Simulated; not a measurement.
Po XXXVIII, configuration [Kr] 4d10 4f1 (the NIST ground configuration). All-electron calculation, scalar-relativistic Kohn-Sham, XLYP, spin-polarised, spherical densities, point nucleus; open shells are filled with parallel spins first (spin-orbit coupling, left out, can overturn this in heavy ions). Program: a radial shooting solver on a logarithmic mesh with Libxc functionals.

Local quantities along the radius. ELF = 1/(1 + alpha^2) is the electron localisation function; alpha = (tau - tau_W)/tau_unif compares the Pauli kinetic energy density with that of the uniform gas (summed over spins); s = |grad rho|/(2 (3 pi^2)^(1/3) rho^(4/3)) is the reduced gradient; 4 pi r^2 rho is in e/bohr. tau is taken from the large components.

| r (bohr) | ELF | alpha | s | 4 pi r^2 rho |
|---|---|---|---|---|
| 0.0006788 | 1.000 | 0.01996 | 1.147 | 8.034 |
| 0.0007715 | 1.000 | 0.02053 | 1.063 | 9.678 |
| 0.0008769 | 1.000 | 0.02121 | 0.9896 | 11.63 |
| 0.0009966 | 1.000 | 0.02202 | 0.9246 | 13.95 |
| 0.001133 | 0.999 | 0.02298 | 0.8676 | 16.68 |
| 0.001287 | 0.999 | 0.02414 | 0.8179 | 19.88 |
| 0.001463 | 0.999 | 0.02553 | 0.7748 | 23.62 |
| 0.001663 | 0.999 | 0.02721 | 0.7378 | 27.93 |
| 0.00189 | 0.999 | 0.02924 | 0.7064 | 32.89 |
| 0.002148 | 0.999 | 0.03172 | 0.6802 | 38.51 |
| 0.002442 | 0.999 | 0.03478 | 0.6589 | 44.83 |
| 0.002775 | 0.999 | 0.03858 | 0.6422 | 51.83 |
| 0.003154 | 0.998 | 0.04335 | 0.6300 | 59.46 |
| 0.003585 | 0.998 | 0.04943 | 0.6221 | 67.62 |
| 0.004074 | 0.997 | 0.05726 | 0.6185 | 76.14 |
| 0.004668 | 0.995 | 0.06825 | 0.6193 | 85.33 |
| 0.005305 | 0.993 | 0.08216 | 0.6245 | 93.76 |
| 0.006029 | 0.990 | 0.1010 | 0.6339 | 101.6 |
| 0.006853 | 0.984 | 0.1272 | 0.6473 | 108.4 |
| 0.007788 | 0.974 | 0.1639 | 0.6646 | 113.6 |
| 0.008852 | 0.955 | 0.2167 | 0.6848 | 117.0 |
| 0.01006 | 0.921 | 0.2931 | 0.7061 | 118.3 |
| 0.01143 | 0.860 | 0.4040 | 0.7250 | 117.3 |
| 0.013 | 0.760 | 0.5621 | 0.7354 | 114.6 |
| 0.01477 | 0.625 | 0.7754 | 0.7280 | 110.8 |
| 0.01679 | 0.485 | 1.031 | 0.6917 | 107.0 |
| 0.01908 | 0.381 | 1.274 | 0.6189 | 104.8 |
| 0.02169 | 0.336 | 1.407 | 0.5155 | 105.5 |
| 0.02465 | 0.351 | 1.361 | 0.4064 | 110.2 |
| 0.02801 | 0.423 | 1.168 | 0.3229 | 119.2 |
| 0.03184 | 0.533 | 0.9353 | 0.2830 | 131.5 |
| 0.03618 | 0.643 | 0.7454 | 0.2851 | 144.7 |
| 0.04113 | 0.716 | 0.6300 | 0.3172 | 155.6 |
| 0.04674 | 0.740 | 0.5925 | 0.3666 | 161.0 |
| 0.05312 | 0.711 | 0.6377 | 0.4207 | 159.0 |
| 0.06038 | 0.621 | 0.7807 | 0.4628 | 150.3 |
| 0.06862 | 0.488 | 1.023 | 0.4674 | 138.7 |
| 0.07799 | 0.381 | 1.274 | 0.4106 | 129.6 |
| 0.08864 | 0.363 | 1.326 | 0.3092 | 127.8 |
| 0.1007 | 0.445 | 1.118 | 0.2314 | 134.0 |
| 0.1145 | 0.584 | 0.8436 | 0.2251 | 143.7 |
| 0.1301 | 0.697 | 0.6594 | 0.2837 | 148.5 |
| 0.1479 | 0.736 | 0.5989 | 0.3839 | 141.0 |
| 0.1681 | 0.678 | 0.6888 | 0.5046 | 120.3 |
| 0.1911 | 0.484 | 1.033 | 0.5984 | 93.53 |
| 0.2172 | 0.268 | 1.654 | 0.5481 | 72.23 |
| 0.2468 | 0.237 | 1.796 | 0.3178 | 64.23 |
| 0.2828 | 0.437 | 1.135 | 0.1700 | 68.40 |
| 0.3214 | 0.680 | 0.6854 | 0.2242 | 74.06 |
| 0.3653 | 0.786 | 0.5217 | 0.3693 | 71.44 |
| 0.4151 | 0.794 | 0.5098 | 0.5695 | 57.97 |
| 0.4718 | 0.729 | 0.6091 | 0.8506 | 38.69 |
| 0.5363 | 0.572 | 0.8654 | 1.285 | 20.93 |
| 0.6095 | 0.322 | 1.452 | 2.016 | 9.047 |
| 0.6927 | 0.107 | 2.890 | 3.348 | 3.066 |
| 0.7873 | 0.021 | 6.896 | 5.968 | 0.7984 |
| 0.8948 | 0.002 | 20.04 | 11.57 | 0.1557 |
| 1.017 | 0.000 | 72.06 | 24.72 | 0.02214 |
| 1.156 | 0.000 | 332.3 | 60.30 | 0.002172 |
| 1.314 | 0.000 | 2060 | 168.4 | 0.0001375 |

On this mesh the ELF has minima near r = 0.022, 0.089, 0.25 bohr, which separate the shells, and maxima near 0.047 (0.74), 0.15 (0.74), 0.42 (0.79).

The calculation behind this needed 0.34 s (wall time) on one thread (processor not recorded).
